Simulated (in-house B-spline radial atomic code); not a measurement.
Successive ionisation energies of neptunium; each step leads to the configuration of the next row (after the last: [Ne] 3s2 3p3). Dirac energy differences include first-order Breit, QED and recoil terms. NIST's values go from ground level to ground level; the uncertainty of those that are theory runs from under 0.1 % in few-electron ions to several per cent in heavy many-electron ones. Computed with a radial B-spline atomic code at the basis-set limit: Dirac-Hartree-Fock, average of the configuration, finite nuclei.

```
  ion  configuration  ionisation energy (eV)  tabulated value (eV)    tabulated kind  computed minus tabulated (eV)  highest orbital  largest mean radius (bohr)
Np66+       [Ar] 3d9                  7861.7                  7770  tabulated theory                             92            3d5/2                     0.14903
Np67+       [Ar] 3d8                       ?                     ?  tabulated theory                              ?                ?                           ?
Np68+       [Ar] 3d7                  8216.5                  8130  tabulated theory                             87            3d5/2                     0.14768
Np69+       [Ar] 3d6                  8396.3                  8310  tabulated theory                             86            3d5/2                     0.14701
Np70+       [Ar] 3d5                  8577.8                  8480  tabulated theory                             98            3d5/2                     0.14634
Np71+       [Ar] 3d4                       ?                     ?  tabulated theory                              ?                ?                           ?
Np72+       [Ar] 3d3                  8945.4                  9070  tabulated theory                           -125            3d5/2                     0.14503
Np73+       [Ar] 3d2                  9131.6                  9270  tabulated theory                           -138            3d5/2                     0.14438
Np74+       [Ar] 3d1                  9319.4                  9450  tabulated theory                           -131            3d5/2                     0.14373
Np75+   [Ne] 3s2 3p6                       ?                     ?  tabulated theory                              ?                ?                           ?
Np76+   [Ne] 3s2 3p5                 10498.1                 10130  tabulated theory                            368            3p3/2                     0.14245
Np77+   [Ne] 3s2 3p4                 10668.1                 10300  tabulated theory                            368            3p3/2                     0.14187
```

(1) Fill in the row of Np67+.

(2) Fill in the row of Np71+.

(3) Fill in the row of Np75+.

Where a p, d or f electron is removed, the computed value is a mean over both j, so part of the spin-orbit splitting enters the gap to the tabulated one, beside averaging over terms, missing correlation and the tabulated value's own uncertainty.

## Answers

(1) ionisation energy (eV): 8038.3; tabulated value (eV): 7950; computed minus tabulated (eV): 88; highest orbital: 3d5/2; largest mean radius (bohr): 0.14835.

(2) ionisation energy (eV): 8760.8; tabulated value (eV): 8890; computed minus tabulated (eV): -129; highest orbital: 3d5/2; largest mean radius (bohr): 0.14568.

(3) ionisation energy (eV): 10329.1; tabulated value (eV): 9970; computed minus tabulated (eV): 359; highest orbital: 3p3/2; largest mean radius (bohr): 0.14309.

Run times: 13 timed runs behind this took 0.34 to 0.62 s of wall time each (median 0.46 s), on one thread (processor not recorded).
